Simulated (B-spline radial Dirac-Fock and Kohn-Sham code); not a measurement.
# Cross section and asymmetry of the 6s subshell of U

System: neutral uranium, 1s2 2s2 2p6 3s2 3p6 3d10 4s2 4p6 4d10 4f14 5s2 5p6 5d10 5f3 6s2 6p6 6d1 7s2. The computed 6s threshold is 55.29 eV; without correlation, outer thresholds are uncertain by 1 to 2 eV. With an open shell the threshold is an average over the terms of the final ion.

The run's input, task.json:

```json
{"items": [{
  "Z": 92,
  "q": 0,
  "cfg": [[1, 0, 2], [2, 0, 2], [2, 1, 6], [3, 0, 2], [3, 1, 6], [3, 2, 10], [4, 0, 2], [4, 1, 6], [4, 2, 10], [4, 3, 14], [5, 0, 2], [5, 1, 6], [5, 2, 10], [5, 3, 3], [6, 0, 2], [6, 1, 6], [6, 2, 1], [7, 0, 2]],
  "A": 238,
  "rrms": 5.8571,
  "do": ["binding", "quiet", "photo", "scan"],
  "hv": [21.22, 40.81, 60, 80, 100, 150, 200, 300, 400, 600, 800, 1000, 1253.6, 1486.9, 2000, 2984.4, 4000, 5414.7, 6000, 8047.8, 9251.7, 12000, 15000, 17479.3, 22162.9, 30000, 40000, 59318.2, 80000, 100000, 150000, 200000]
}]}
```

Command: `python xray_run.py task.json out`

Method: the independent-particle Dirac-Slater model, thresholds from Dirac-Fock. Computed with a radial B-spline solver. Interchannel coupling and autoionising resonances are not included, so magnitudes near threshold are approximate.

| kinetic energy (eV) | σ (Mb) | β |
| --- | --- | --- |
| 1.5 | 0.319 | -0.16 |
| 1.9 | 0.311 | -0.18 |
| 2.3 | 0.301 | -0.20 |
| 2.9 | 0.290 | -0.23 |
| 3.7 | 0.276 | -0.26 |
| 4.6 | 0.260 | -0.31 |
| 5.7 | 0.241 | -0.36 |
| 7.2 | 0.220 | -0.43 |
| 9.0 | 0.198 | -0.51 |
| 11.2 | 0.175 | -0.60 |
| 14.0 | 0.153 | -0.70 |
| 17.5 | 0.132 | -0.78 |
| 21.9 | 0.114 | -0.85 |
| 27.4 | 0.0968 | -0.88 |
| 34.2 | 0.0828 | -0.83 |
| 42.8 | 0.0710 | -0.71 |
| 53.5 | 0.0613 | -0.51 |
| 66.9 | 0.0535 | -0.25 |
| 83.7 | 0.0471 | 0.03 |
| 104.7 | 0.0413 | 0.32 |
| 130.9 | 0.0356 | 0.58 |
| 163.6 | 0.0300 | 0.79 |
| 204.6 | 0.0245 | 0.95 |
| 255.8 | 0.0198 | 1.09 |
| 319.9 | 0.0159 | 1.22 |
| 400.0 | 0.0126 | 1.33 |

The cross section shows no minimum in this range. It is largest at the lowest energy, 0.319 Mb. β ranges from -0.88 (at 27.4 eV) to 1.33.
